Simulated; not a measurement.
Values are calculated unless marked as measured or tabulated.
Species: Ni XX. Configuration: [He] 2s2 2p5.

Level of theory: non-relativistic Kohn-Sham, SCAN, spin-unpolarised, spherical densities, point nucleus; meta-GGA in the generalised Kohn-Sham scheme (a radial shooting solver on a logarithmic mesh with Libxc functionals).

Energy parts (hartree):
| part | energy |
|---|---|
| total | -1281.73316 |
| kinetic | 1281.38255 |
| electron-nucleus | -2739.89728 |
| Hartree | 217.04787 |
| exchange-correlation | -40.26630 |

Orbitals (lengths in bohr, moments of r in powers of bohr):
orbital  occ.  eigenvalue (hartree)      <r>
1s          2             -329.7117  0.05477
2s          2             -62.95935   0.2403
2p          5             -58.86440   0.2083

The highest occupied level is 2p at -1601.8 eV. Summed over all electrons, <r^2> = 0.4069 bohr^2, which gives a Langevin (diamagnetic) susceptibility term of -0.322 x 10^-6 cm^3/mol.

Empty levels of this run are not shown, since the potential may be unsettled where no density lies.

Run time: the run behind this took 0.04 s of wall time on one thread (processor not recorded).
